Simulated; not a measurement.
Harmonic frequencies (cm⁻¹) at PBE0-D4/def2-TZVP from the program: 50, 74, 79, 98, 147, 307, 358, 426, 443, 484, 577, 582, 674, 712, 724, 741, 753, 892, 914, 926, 952, 1173, 1940, 1950, 1962, 2218, 2228, 2239, 2582, 2677.

Problem. Which molecule is it?
A. `CCB(O)BCl`
B. `CSCO`
C. `N=[CH][GaH][NH2]`
D. `B[P]([SiH3])[SnH3]`

Solution. D.

Wall-clock times of runs on species here: PBE0-D4/def2-TZVP vibrational analysis (4 runs), 65 s to 2.9 min each. They ran on 2 to 4 threads of various AMD EPYC and Intel Xeon processors (where recorded), plus one NVIDIA H100 GPU for one of the runs. Some shared hosts and GPUs; development build.
